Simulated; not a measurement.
Correlation energies from several functionals, in hartree. Species: Mo [Kr] 4d5 5s1; B+ [He] 2s2; Ti4+ [Ar]; Tb4+ [Xe] 4f7; Lr3+ [Rn] 5f14. Calculated with a radial shooting solver on a logarithmic mesh with Libxc functionals: non-relativistic Kohn-Sham, PBE, spin-polarised, spherical densities, point nucleus. Every spin shell is full or empty, so the densities are truly spherical. Functionals are evaluated on that one density, not self-consistently.

| functional | Mo | B+ | Ti4+ | Tb4+ | Lr3+ |
|---|---|---|---|---|---|
| PW92 | -3.8153 | -0.25217 | -1.5857 | -6.2281 | -10.980 |
| VWN5 | -3.8329 | -0.25314 | -1.5933 | -6.2547 | -11.023 |
| PZ | -3.8080 | -0.25197 | -1.5827 | -6.2208 | -10.994 |
| PBE | -2.0813 | -0.091891 | -0.76557 | -3.5459 | -6.6199 |
| PBEsol | -2.3691 | -0.11270 | -0.88812 | -3.9917 | -7.3619 |
| LYP | -2.0000 | -0.10693 | -0.81472 | -3.2438 | -5.6298 |
| P86 | -2.3625 | -0.10104 | -0.87775 | -4.0029 | -7.4004 |
| PW91 | -2.2553 | -0.10277 | -0.84359 | -3.8258 | -7.0802 |
| AM05 | -3.5428 | -0.22108 | -1.4454 | -5.8395 | -10.408 |
| OP (B88) | -1.9303 | -0.11254 | -0.79828 | -3.1736 | -5.5637 |
| TPSS | -2.0780 | -0.093528 | -0.77004 | -3.5471 | -6.6163 |
| revTPSS | -2.1056 | -0.098799 | -0.78479 | -3.5800 | -6.6601 |
| r2SCAN | -2.1040 | -0.091379 | -0.75694 | -3.5859 | -6.6789 |
| B95 | -2.5043 | -0.10625 | -0.93050 | -4.4081 | -8.2989 |
| Tao-Mo | -1.9983 | -0.070574 | -0.71181 | -3.4516 | -6.5038 |

Time and hardware: 5 timed runs behind this took 0.13 to 0.51 s of wall time each (median 0.29 s), on one thread (processor not recorded).
